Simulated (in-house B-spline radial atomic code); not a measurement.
Ionisation energies along the 39-electron series, configuration [Kr] 4d3, as differences of self-consistent energies. NIST's values go from ground level to ground level; the uncertainty of those that are theory runs from under 0.1 % in few-electron ions to several per cent in heavy many-electron ones. Computed with a B-spline radial code for spherical atoms: non-relativistic Hartree-Fock, average of the configuration, point nuclei.

For ions that NIST doesn't list, the configuration is carried over from the isoelectronic series.

This level leaves out relativity, spin-orbit splitting included, which matters for heavy ions.

```tsv
ion	configuration after	ionisation energy (eV)	IE/(q+1)² (eV)	-ε less Coulomb ΔSCF (eV)	tabulated value (eV)	tabulated kind	computed minus tabulated (eV)
Sg67+	[Kr] 4d2	4725.7	1.022	1.0824	4840	tabulated theory	-114
Bh68+	[Kr] 4d2	4854.7	1.0197	1.0841	4980	tabulated theory	-125
Hs69+	[Kr] 4d2	4985.5	1.0174	1.0858	5110	tabulated theory	-125
Mt70+	[Kr] 4d2	5117.9	1.0153	1.0875	5250	tabulated theory	-132
Ds71+	[Kr] 4d2	5252.1	1.0131	1.0891	5400	tabulated theory	-148
Rg72+	[Kr] 4d2	5387.9	1.0111	1.0907	-	-	-
Cn73+	[Kr] 4d2	5525.5	1.009	1.0923	-	-	-
Fl75+	[Kr] 4d2	5805.7	1.0051	1.0954	-	-	-
Mc76+	[Kr] 4d2	5948.4	1.0033	1.0968	-	-	-
Lv77+	[Kr] 4d2	6092.7	1.0014	1.0983	-	-	-
Ts78+	[Kr] 4d2	6238.8	0.99965	1.0997	-	-	-
Og79+	[Kr] 4d2	6386.6	0.99791	1.1011	-	-	-
```

Cost: 24 timed runs behind this needed 0.04 to 0.07 s of wall time each (median 0.07 s), on one thread (processor not recorded).
